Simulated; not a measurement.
A made-up structure of CH2OSSi, singlet:

```csv
atom,x (Å),y (Å),z (Å)
O1,-0.6437,-2.0924,0.5256
C2,-0.4466,-0.9877,0.1608
Si3,0.4336,0.6206,-0.0075
S4,-1.4190,0.1521,-0.9343
H5,1.6406,0.7206,-0.8582
H6,-0.2699,-2.9653,0.7235
```

It is relaxed with PBE-D4/def2-SVP and then PBE0-D4/def2-TZVP. Atoms count as bonded within 1.22 times the sum of their covalent radii (H–H: 0.88 Å). The end point is not checked to be a true minimum.

(1) Does its bonding change? (A judgement: the text doesn't fix the answer.)

Answers

(1) By the calculation: No: no bond forms or breaks.

Where it ends: The first stage lowers the energy by 2.24 eV in 10 steps. It ends as CH₂OSSi ([OH][C]1[SiH][S]1):
O1  (-0.704, -2.161, 0.231)
C2  (-0.510, -0.891, 0.003)
Si3  (0.504, 0.659, 0.309)
S4  (-1.482, 0.077, -0.914)
H5  (1.473, 0.261, -0.805)
H6  (0.013, -2.498, 0.785)
(Å)

Labels in which every atom is bracketed show which atoms are joined, not bond orders.

For scale, one of the runs: PBE0-D4/def2-TZVP relaxation, 148 basis functions, launched by `dft run in.yaml --threads 2 --pin off --events-out ev --progress --plain --max-ram 4352MiB`. The run took about 22 s on 2 CPU threads of an AMD EPYC 7R43 (shared host).
